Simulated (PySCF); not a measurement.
A series of related compounds: SMILES C=Cc1scpc1C, C$_{6}$H$_{7}$PS; SMILES c1(C)c(C)pcs1, C$_{5}$H$_{7}$PS; SMILES Cc1scpc1C#N, C$_{5}$H$_{4}$NPS; SMILES CCc1scpc1C, C$_{6}$H$_{9}$PS; `C1C(C2=C(C)P=CS2)C1`, C$_{7}$H$_{9}$PS; SMILES Cc1pcsc1N(C)C, C$_{6}$H$_{10}$NPS.

Averaged over atoms made equivalent by symmetry, fast rotation or ring inversion, no relativistic terms, no solvent model, a single conformation. Geometry from GFN2-xTB; GIAO PBE0/pcSseg-1 shieldings; PySCF 2.14.0 with density-fitted response routines.

Chemical shifts δ = σref − σ; 33S vs CS2; 31P vs H3PO4, all at this level.

Question: How does the 33S shift change along the series?

Answer: 
| compound | change | δ (ppm) | HOMO–LUMO gap (eV) |
| --- | --- | --- | --- |
| C=Cc1scpc1C | CH3 replaced by vinyl | 327 | 4.75 |
| Cc1pcsc1C | base | 353 | 5.54 |
| Cc1scpc1C#N | CH3 replaced by CN | 348 | 5.58 |
| CCc1scpc1C | CH3 replaced by C2H5 | 345 | 5.49 |
| Cc1pcsc1C1CC1 | CH3 replaced by cPr | 321 | 5.27 |
| Cc1pcsc1N(C)C | CH3 replaced by NMe2 | 307 | 4.99 |

Question: How does the 31P shift change along the series?

Answer: 
```json
{"compound": "C=Cc1scpc1C", "change": "CH3 replaced by vinyl", "δ (ppm)": "247.1", "HOMO–LUMO gap (eV)": "4.75"}
{"compound": "Cc1pcsc1C", "change": "base", "δ (ppm)": "249.7", "HOMO–LUMO gap (eV)": "5.54"}
{"compound": "Cc1scpc1C#N", "change": "CH3 replaced by CN", "δ (ppm)": "262.2", "HOMO–LUMO gap (eV)": "5.58"}
{"compound": "CCc1scpc1C", "change": "CH3 replaced by C2H5", "δ (ppm)": "250.4", "HOMO–LUMO gap (eV)": "5.49"}
{"compound": "Cc1pcsc1C1CC1", "change": "CH3 replaced by cPr", "δ (ppm)": "247.4", "HOMO–LUMO gap (eV)": "5.27"}
{"compound": "Cc1pcsc1N(C)C", "change": "CH3 replaced by NMe2", "δ (ppm)": "241.8", "HOMO–LUMO gap (eV)": "4.99"}
```

Run times: 6 timed runs behind this (PBE0/pcSseg-1 NMR shielding; inputs of 12 to 19 atoms) took 20 s to 1.9 min of wall time each (median 32 s), on one thread of Arm Neoverse V1 or Arm Neoverse V2 (where recorded). Some hosts were shared, so the times are rough.
